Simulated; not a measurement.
Results of a calculation; reference values are marked as such.
All-electron atom: Hg IV in [Xe] 4f14 5d8 6s1 (not the ground configuration). Level of theory: scalar-relativistic Kohn-Sham, LDA (Slater exchange, Perdew-Wang correlation), spin-polarised, spherical densities, finite nucleus; open shells are filled with parallel spins first (spin-orbit coupling, left out, can overturn this in heavy ions); Fermi nuclear charge, rms radius 5.4648 fm (a radial shooting solver on a logarithmic mesh with Libxc functionals).

Normalised radial functions P(r) = r R(r), r in bohr:

r,5p down
0.0009726,0.0025
0.001522,0.0052
0.002364,0.0107
0.0037,0.0221
0.005745,0.0443
0.008991,0.0864
0.01396,0.1553
0.02168,0.2464
0.03393,0.3094
0.05268,0.2162
0.08245,-0.1315
0.128,-0.4335
0.2004,-0.0536
0.3111,0.6148
0.4831,0.1182
0.7562,-1.0136
1.174,-0.9857
1.838,-0.3155
2.853,-0.0327
4.466,-0.0006
6.934,0.0000

5p down: eigenvalue -103.89 eV, 3 radial nodes at r = 0.0716, 0.207, 0.505 bohr, <r> = 1.03 bohr, 90 % of the charge inside 1.48 bohr.

The calculation behind this took 0.31 s of wall time on one thread (processor not recorded).
